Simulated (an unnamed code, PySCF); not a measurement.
C₄H₇BFN (SMILES C#CB(F)N(C)C), singlet, at a GFN2-xTB geometry, with bond 13-8 at 1.4 times its length. Base run: CASSCF(2,4)/STO-3G (PySCF).

Input for PySCF:
```python
from pyscf import gto, scf, mcscf
import numpy

mol = gto.M(
    atom='''
B    -0.358180    0.277962   -0.407834
C    -0.409630   -0.862119   -1.418981
C    -0.469398   -1.742878   -2.235472
H    -0.518723   -2.516091   -2.946716
F    -1.027899    1.414008   -0.672868
N     0.354141    0.195037    0.782533
C     1.113093   -0.965013    1.185696
C     0.410420    1.268963    1.748802
H     2.166817   -0.702562    1.321562
H     0.733245   -1.358199    2.133744
H     1.034720   -1.737014    0.424160
H     0.010559    0.935182    2.711169
H     1.859367    1.720362    1.958070
H    -0.175904    2.112439    1.394788
''',
    basis='sto-3g',
    charge=0,
    spin=0,
    verbose=3,
)

mf = scf.RHF(mol)
mf.kernel()
mc = mcscf.CASSCF(mf, 4, 2)
mc.fix_spin_(ss=0.0)
mc.kernel()
occ = numpy.linalg.eigvalsh(mc.fcisolver.make_rdm1(mc.ci, mc.ncas, mc.nelecas))[::-1]
ss = mc.fcisolver.spin_square(mc.ci, mc.ncas, mc.nelecas)[0]
print('natural occupations', occ.round(4), ' <S^2>', round(ss, 4))
```

Programs used: unnamed code, PySCF; a row that names a program was run with it.

Each row names what was changed in the base input (with any setting that the change needs).

| change | ΔE vs base (mEh) | natural occupations | <S^2> of the state | outcome |
|---|---|---|---|---|
| base | 0.000 | 1.91 0.09 0.00 0.00 | 0.00 | converged |
| orbitals = fixed (CASCI); correction = SC-NEVPT2 | ___ | 1.99 0.01 0.00 0.00 | 0.00 | converged |
| orbitals = fixed (CASCI) | 36.152 | 1.99 0.01 0.00 0.00 | 0.00 | converged |
| code = unnamed; correction = SC-NEVPT2, all electrons | -345.2 | - | - | converged |
| solver = newton | -0.012 | 1.91 0.09 0.00 0.00 | 0.00 | converged |
| active space = 8 electrons, 6 orbitals | ___ | ___ | 0.00 | converged |
| active space = 4 electrons, 4 orbitals | ___ | ___ | 0.00 | converged |
| conv_tol = 1e-5 | 0.117 | 1.91 0.09 0.00 0.00 | 0.00 | converged |
| correction = SC-NEVPT2 | -345.3 | 1.91 0.09 0.00 0.00 | 0.00 | converged |
| active space = 4 electrons, 3 orbitals | - | - | - | not converged |
| code = unnamed | -0.094 | - | - | converged |

Task: Some entries are withheld; supply them.

Result: 
- orbitals = fixed (CASCI); correction = SC-NEVPT2, ΔE vs base (mEh): -327.5
- active space = 8 electrons, 6 orbitals, ΔE vs base (mEh): -50.941
- active space = 8 electrons, 6 orbitals, natural occupations: 2.00 2.00 1.93 1.93 0.08 0.08
- active space = 4 electrons, 4 orbitals, ΔE vs base (mEh): -47.701
- active space = 4 electrons, 4 orbitals, natural occupations: 1.92 1.92 0.08 0.08

Active orbitals are taken around the Fermi level unless the row says otherwise; CASSCF can end in different local minima, and two programs can end on different orbitals. State-averaged rows give the lowest state.
